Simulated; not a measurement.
Program: an electronic-structure code. Geometries: PBE0-D4/def2-TZVP. ΔE: electronic, gas phase. CCSD(T)/CBS is the MP2 limit (def2-TZVPP, def2-QZVPP) plus CCSD(T) − MP2 in def2-TZVPP, frozen cores. This one scheme is used for every species. DFT in def2-TZVPP. Elements past krypton have def2 core potentials. For Te outer-core shells are correlated without core-valence functions, which leaves a few kJ/mol of doubt a bond. One conformer a species, not always the lowest.

`C#CC[TeH]` + `N[SiH](O)O` → `N[Si](O)(O)[TeH]` + `C#CC`  (formal exchange of groups at a Te–C bond)

`C#CC[TeH]`:

```xyz
8

C     1.256   -0.269    1.740
C     0.661   -0.283    0.697
C    -0.073   -0.269   -0.539
Te   -1.506    1.363   -0.483
H     1.791   -0.268    2.660
H     0.584   -0.099   -1.391
H    -0.633   -1.192   -0.682
H    -2.080    1.017   -2.002
```

`N[SiH](O)O`:

Cartesian coordinates in Å:
```
N 0.926 0.667 0.530
Si -0.425 0.109 -0.366
O -1.548 -0.396 0.717
O 0.127 -1.026 -1.413
H 1.779 0.903 0.049
H 0.782 1.276 1.320
H -1.146 1.073 -1.218
H -1.238 -0.932 1.449
H 0.743 -1.674 -1.068
```

`N[Si](O)(O)[TeH]`:

Cartesian coordinates in Å:
```
N 1.359 0.616 0.227
Si -0.064 -0.193 -0.228
O -0.096 -1.473 0.794
O -0.032 -0.563 -1.822
Te -2.234 1.049 -0.162
H 1.599 1.499 -0.192
H 1.666 0.560 1.185
H -0.946 -1.905 0.890
H 0.788 -0.943 -2.147
H -2.039 1.353 1.457
```

`C#CC`:

```xyz
7

C     0.491   -0.010   -1.628
C     0.145   -0.003   -0.479
C    -0.274    0.006    0.909
H     0.799   -0.016   -2.646
H     0.352    0.678    1.500
H    -1.310    0.340    1.000
H    -0.202   -0.994    1.343
```

| species | revPBE energy (Eh) |
| --- | --- |
| `C#CC[TeH]` | -384.72344 |
| `N[SiH](O)O` | -497.80957 |
| `N[Si](O)(O)[TeH]` | -765.90708 |
| `C#CC` | -116.66647 |

Work out ΔE.

ΔE = (-765.90708) + (-116.66647) − (-384.72344) − (-497.80957) = -0.04054 Eh = -25.4 kcal/mol. CCSD(T)/CBS gives -25.2 kcal/mol.

Largest T1 diagnostic among the species: 0.011.

Leaving LDA and LC-ωPBE aside and taking each functional with its dispersion term where it has one, the values, not all of them listed here, spread over 3.4 kcal/mol, from r2SCAN0-D4 to BLYP-D4. LDA lies −1.4 kcal/mol from PBE without D4. From BLYP to BHLYP (50 % exact exchange), in def2-TZVPP and without D4, ΔE moves by −2.0 kcal/mol. In def2-TZVPP, CCSD(T) changes the Hartree–Fock value by +1.3 kcal/mol (the triples alone add +0.2 kcal/mol) and MP2 changes it by +0.7 kcal/mol.

Wall-clock times of runs on species here (7 to 10 atoms): BLYP-D4/def2-TZVPP single point (4 runs), 0.6 to 2.7 s each; PBE0-D4/def2-TZVPP single point (4 runs), 0.75 to 4.3 s each; r2SCAN0-D4/def2-TZVPP single point (4 runs), 1.4 to 7.5 s each; MP2/def2-QZVPP single point (2 runs), 17 to 29 s each; PBE0-D4/def2-TZVP relaxation (4 runs), 4.9 to 62 s each; PBE0-D4/def2-TZVP vibrational analysis (4 runs), 21 s to 3.4 min each. They ran on 2 to 4 threads of various AMD EPYC and Arm Neoverse processors (where recorded). Some hosts were shared, so the times are rough. The program was a development build.
